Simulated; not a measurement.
A set of 12 reactions (ligand exchange), with CCSD(T)/CBS values in kJ/mol:

| reaction | ΔE |
| --- | --- |
| `[SiH3]C1=CN1[SiH3]` + `[OH][Al]([SH])[Cl]` → `[SiH3][O][Al]([SH])[Cl]` + `[SiH3]C1=CN1` | -82.0 |
| `BOCF` + `[SH][GaH][Cl]` → `B[S][GaH][Cl]` + `OCF` | 47.9 |
| `O=C[SiH2]Cl` + `FCS` → `FCS[SiH2]Cl` + `C=O` | -78.4 |
| `CB[SiH2][AlH2]` + H–F → `F[SiH2][AlH2]` + `BC` | -115.1 |
| `BC#CN` + `[NH2][AlH][OH]` → `B[O][AlH][NH2]` + `C#CN` | -58.4 |
| `C=CC[SiH](F)Cl` + CH₃SH → `CS[SiH](F)Cl` + `C=CC` | -57.5 |
| `F[SiH2]O[SiH3]` + `CC[SeH]` → `CC[Se][SiH3]` + `O[SiH2]F` | 42.2 |
| `[CH3][AlH][Se]C` + `OCS` → `[CH3][AlH][O]CS` + `C[SeH]` | -41.0 |
| `N[Si](F)([SiH3])Cl` + `C[S][Mg][OH]` → `C[S][Mg][O][SiH3]` + `N[SiH](F)Cl` | -132.8 |
| `F[SiH2]O[SiH3]` + `C=N` → `C=N[SiH2]F` + `O[SiH3]` | 79.5 |
| `B[Si](O)([SiH3])Cl` + `CCCO` → `BOCCC` + `O[SiH]([SiH3])Cl` | -184.7 |
| `F[Si](F)(F)I` + H₂S → `F[Si](F)(F)S` + HI | 16.0 |

Isolated molecules relaxed with PBE0-D4/def2-TZVP; ΔE leaves out vibrations. CCSD(T)/CBS is the MP2 limit (def2-TZVPP, def2-QZVPP) plus CCSD(T) − MP2 in def2-TZVPP, frozen cores. This one scheme is used for every species. DFT in def2-TZVPP. B3LYP here is the variant with VWN-RPA as its local correlation; programs differ in this. Elements past krypton have def2 core potentials. For Ga, I, Mg, Se outer-core shells are correlated without core-valence functions, which leaves a few kJ/mol of doubt a bond. Scalar relativity is left out up to krypton. Each species was taken in one conformer, which may not be the lowest. Close contacts that the SMILES don't draw, and that count in the energies: S···Al 2.56 Å in `[CH3][AlH][O]CS`; Cl···B 2.33 Å in `B[Si](O)([SiH3])Cl`.

Give the mean, mean absolute and largest difference (level minus CCSD(T)/CBS, kJ/mol) for: PBE-D4, r2SCAN-D4, PBE0-D4, B3LYP-D4, ωB97X-V, B2PLYP, PBE, r2SCAN, MP2/def2-TZVPP, SCS-MP2/def2-TZVPP, CCSD(T)/def2-TZVPP, HF/def2-QZVPP, SCS-MP2/def2-QZVPP, CCSD/CBS(def2). (Best estimate.)

Computed: 
```json
{"level": "PBE-D4", "mean": "6.3", "mean absolute": "14.1", "largest": "31.1"}
{"level": "r2SCAN-D4", "mean": "1.8", "mean absolute": "6.5", "largest": "20.4"}
{"level": "PBE0-D4", "mean": "3.7", "mean absolute": "8.8", "largest": "20.9"}
{"level": "B3LYP-D4", "mean": "1.1", "mean absolute": "4.4", "largest": "11.1"}
{"level": "ωB97X-V", "mean": "-0.3", "mean absolute": "3.6", "largest": "-8.1"}
{"level": "B2PLYP", "mean": "-1.0", "mean absolute": "4.5", "largest": "-12.8"}
{"level": "PBE", "mean": "5.9", "mean absolute": "12.9", "largest": "27.1"}
{"level": "r2SCAN", "mean": "1.6", "mean absolute": "6.2", "largest": "20.5"}
{"level": "MP2/def2-TZVPP", "mean": "-2.1", "mean absolute": "2.7", "largest": "-7.0"}
{"level": "SCS-MP2/def2-TZVPP", "mean": "-3.2", "mean absolute": "5.6", "largest": "-14.0"}
{"level": "CCSD(T)/def2-TZVPP", "mean": "-0.2", "mean absolute": "2.4", "largest": "-5.9"}
{"level": "HF/def2-QZVPP", "mean": "-7.4", "mean absolute": "18.8", "largest": "-47.5"}
{"level": "SCS-MP2/def2-QZVPP", "mean": "-3.2", "mean absolute": "5.2", "largest": "-15.5"}
{"level": "CCSD/CBS(def2)", "mean": "-0.9", "mean absolute": "3.2", "largest": "-6.9"}
```

The largest T1 diagnostic in the set is 0.015, for `BC#CN` (customary mark 0.02).

CCSD(T)/CBS is a level of theory with its own doubt, and the functionals carry their triple-zeta basis error, so these figures describe this set and don't rank the functionals.

Wall-clock times of runs on species here (2 to 14 atoms): PBE-D4/def2-TZVPP single point (47 runs), 0.2 to 6 s each on 2 to 4 threads, plus one NVIDIA H100 GPU for one of the runs; r2SCAN-D4/def2-TZVPP single point (47 runs), 0.45 to 11 s each on 2 to 4 threads, plus one NVIDIA H100 GPU for one of the runs; wB97X-V/def2-TZVPP single point (47 runs), 0.4 to 17 s each on 2 to 4 threads, plus one NVIDIA H100 GPU for one of the runs; CCSD(T)/def2-QZVPP single point (10 runs), 0.75 s to 2.9 min each on 2 to 4 threads, plus one NVIDIA H100 GPU for 3 of the runs; PBE0-D4/def2-TZVP relaxation (47 runs), 0.6 s to 3.6 min each on 2 to 4 threads, plus one NVIDIA H100 GPU for 2 of the runs; PBE0-D4/def2-TZVP vibrational analysis (42 runs), 1.2 s to 4.4 min each on 2 to 4 threads, plus one NVIDIA H100 GPU for one of the runs. They ran on various AMD EPYC, Arm Neoverse and Intel Xeon processors (where recorded). Some hosts and some GPUs were shared with other jobs. The program was a development build.
